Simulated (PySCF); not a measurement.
H₆Ge₂Mg (SMILES [GeH3][Mg][GeH3]), singlet, geometry from GFN2-xTB (such geometries of metal compounds can be far from the true shape).

Input for PySCF:
```python
from pyscf import gto, scf, dft

mol = gto.Mole()
mol.atom = '''
    Mg   -0.47428905    0.63651545   -0.53806087
    Ge    1.83193587    0.14371701   -1.23691880
    H     2.01671697   -1.38002919   -1.27948137
    H     2.79507322    0.47041019   -2.36567130
    H     2.81342402    0.39322952   -0.08457679
    Ge   -1.71654869   -0.29852657    1.36782829
    H    -1.56537794   -1.82646159    1.34993721
    H    -0.94957252   -0.07574843    2.67763172
    H    -3.11118497   -0.26568002    1.96978754
'''
mol.basis = 'def2-svpd'
mol.verbose = 4
mol.max_memory = 1800
mol.build()

mf = dft.RKS(mol)
mf.xc = 'b3lyp'
mf = mf.density_fit(auxbasis='def2-universal-jkfit')
mf.kernel()
```

What does this run give for the HOMO energy, number of basis functions, nuclear repulsion energy, dipole moment, HOMO-LUMO gap, Mulliken (on the basis functions themselves) charges in atom order?


| Quantity | Result |
|---|---|
| HOMO energy | -6.90 eV |
| number of basis functions | 145 |
| nuclear repulsion energy | 387.4239 Eh |
| dipole moment | 4.14 D |
| HOMO-LUMO gap | 4.50 eV |
| Mulliken (on the basis functions themselves) charges in atom order | Mg1 0.10, Ge2 -0.65, H3 0.19, H4 0.21, H5 0.20, Ge6 -0.65, H7 0.19, H8 0.20, H9 0.21 |
